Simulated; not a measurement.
Au(CO)(SMe) (C₂H₃AuOS). Total charge 0; singlet. Geometry relaxed at PBE-D4/def2-SVP.

| atom | x (Å) | y (Å) | z (Å) |
| --- | --- | --- | --- |
| Au1 | -0.698 | -0.626 | -1.148 |
| C2 | -1.767 | -0.066 | -2.652 |
| O3 | -2.401 | 0.310 | -3.537 |
| S4 | 0.567 | -1.340 | 0.620 |
| C5 | 0.997 | 0.206 | 1.525 |
| H6 | 1.591 | 0.898 | 0.899 |
| H7 | 1.615 | -0.106 | 2.389 |
| H8 | 0.097 | 0.725 | 1.904 |

In the def2 sets Au takes a core potential; there is no spin–orbit coupling.

Problem. Estimate the harmonic wavenumbers at RKS PBE-D4/def2-SVP (unscaled). Is this a minimum?

Solution. 57, 67, 118, 162, 355, 403, 406, 428, 686, 912, 935, 1277, 1398, 1404, 2103, 2984, 3090, 3095 cm⁻¹. Yes, no mode is imaginary beyond noise. Zero-point energy 118.9 kJ/mol. It took 60 s on 2 threads of AMD EPYC 7R43 on a shared host.
